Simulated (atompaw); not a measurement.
What one change does to a pseudopotential (protactinium (Pa), PAW (atompaw))

```
Element                 : Pa (Z = 91)
Generator               : atompaw 4.2.0.5
Type                    : PAW
Functional              : LDA (PW92)
Relativity              : scalar-relativistic
Frozen core             : [Xe] 4f14
Valence charge          : 23
Reference configuration : 5d10 5f2 6s2 6p6 6d1 7s1.75 7p0.25
Partial waves           : 6s (bound): rc 2.60 bohr; 7s (bound): rc 1.95 bohr; 6p (bound): rc 3.00 bohr; 7p (bound): rc 3.00 bohr; 5d (bound): rc 1.35 bohr; 6d (bound): rc 1.25 bohr; 5f (bound): rc 3.00 bohr; 5f channel at 2.05 Ry: rc 3.00 bohr
Local potential         : bessel scheme, radius 2.90 bohr
Core correction         : smooth core density matched at 2.05 bohr
Augmentation charge     : sinc compensation charge, radius 2.55 bohr; PAW radius 3.00 bohr; waves and projectors: custom rrkj gramschmidtortho
```

Change: all radii scaled by about 0.74 (s 1.92, p 2.20, d 1.00, f 2.20 bohr); local potential bessel scheme, radius 2.14 bohr; augmentation sinc compensation charge, radius 1.88 bohr; PAW radius 2.20 bohr; waves and projectors: custom rrkj gramschmidtortho; core correction smooth core density matched at 1.50 bohr.

Cutoffs: the cutoffs (Ry, on a coarse ladder) from which the occupation-weighted sum of valence levels, in a spherical-Bessel basis at the reference potential, stays within 10 and 1 mRy of its value at 400 Ry; they do not see the model core or the augmentation charge, which bear on the density cutoff.

Problem. What does the change do?

Solution. The potential gets harder (90 Ry and 160 Ry → 160 Ry and 300 Ry); a bound ghost appears in s, which as a rule spoils a file. A smaller radius makes the pseudo-wave follow the all-electron one further in, where it bends more sharply, so more plane waves are needed.

| quantity | base | changed |
| --- | --- | --- |
| cutoff, loose | 90 Ry | 160 Ry |
| cutoff, tight | 160 Ry | 300 Ry |
| loose cutoff by channel (10 mRy a level) | s 8 Ry, p 10 Ry, d 90 Ry, f 12 Ry | s 18 Ry, p 12 Ry, d 100 Ry, f 25 Ry |
| bound ghosts | none | s |
| lowest overlap eigenvalue by channel | s 0.44, p 0.09, d 0.55, f 0.90 | s 0.26, p 0.49, d 0.83, f 0.85 |

 A true bound ghost makes a file unfit for plane-wave use even where its test errors are small: the radial tests pick states by their node count and pass the ghost by. The cutoffs see the waves, projectors and local potential, not the compensation charge or the core.

Of two timed runs behind this, the shorter took 9.9 s of wall time and the longer 10 s, on one thread (processor not recorded).
